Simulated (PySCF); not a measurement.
HCl₂HfO, doublet, geometry from GFN2-xTB (such geometries of metal compounds can be far from the true shape) (the multiplicity is a formal guess) (core potentials on Hf); HF/def2-SV(P) (PySCF).

A correct input:

Input for PySCF:
```python
from pyscf import gto, scf

mol = gto.Mole()
mol.atom = '''
    Hf    0.169461    0.027077    0.082535
    Cl   -1.375802   -1.563278    0.190594
    Cl   -0.113926    1.793712   -1.216276
    O     1.476058   -0.558500    1.227798
    H     1.315727   -1.398881    1.671681
'''
mol.basis = 'def2-sv(p)'
mol.ecp = {'Hf': 'def2-sv(p)'}
mol.charge = 0
mol.spin = 1
mol.verbose = 4
mol.build()

mf = scf.UHF(mol)
mf.kernel()
```

It converges to -1041.70987 Eh.

Edit:
```diff
 mol.atom = '''
-    Hf    0.169461    0.027077    0.082535
-    Cl   -1.375802   -1.563278    0.190594
-    Cl   -0.113926    1.793712   -1.216276
-    O     1.476058   -0.558500    1.227798
-    H     1.315727   -1.398881    1.671681
+Hf    0.16946100    0.02707656    0.08253510
+Cl   -1.37580221   -1.56327809    0.19059445
+Cl   -0.11392632    1.79371172   -1.21627630
+O     1.47605822   -0.55850046    1.22779791
 '''
```

### Question
What happens when this is run?

### Answer
The line of atom 5 (H) was lost. The program stops before any SCF cycle: `RuntimeError: Electron number 54 and spin 1 are not consistent`.

Edit:
```diff
 mol.basis = 'def2-sv(p)'
-mol.ecp = {'Hf': 'def2-sv(p)'}
 mol.charge = 0
```

### Question
What happens when this is run?

### Answer
The core potential that belongs to the basis was left out. The run doesn't converge: `SCF not converged.`.

Edit:
```diff
 mol.atom = '''
-    Hf    0.169461    0.027077    0.082535
-    Cl   -1.375802   -1.563278    0.190594
-    Cl   -0.113926    1.793712   -1.216276
-    O     1.476058   -0.558500    1.227798
-    H     1.315727   -1.398881    1.671681
+Hf    0.32023488    0.05116728    0.15596873
+Cl   -2.59988938   -2.95416745    0.36017131
+Cl   -0.21528954    3.38962390   -2.29842910
+O     2.78934578   -1.05541291    2.32020179
+H     2.48636418   -2.64350139    3.15901873
 '''
```

### Question
What happens when this is run?

### Answer
Coordinates in bohr were typed where the program reads ångström. The run doesn't converge: `SCF not converged.`.

Edit:
```diff
 mf = scf.UHF(mol)
-mf.kernel()
+mf.kernel
+print('E =', mf.e_tot)
```

### Question
Predict the outcome of the edited job.

### Answer
mf.kernel was named but not called. No SCF is run; the script ends without an error and prints an energy of 0.
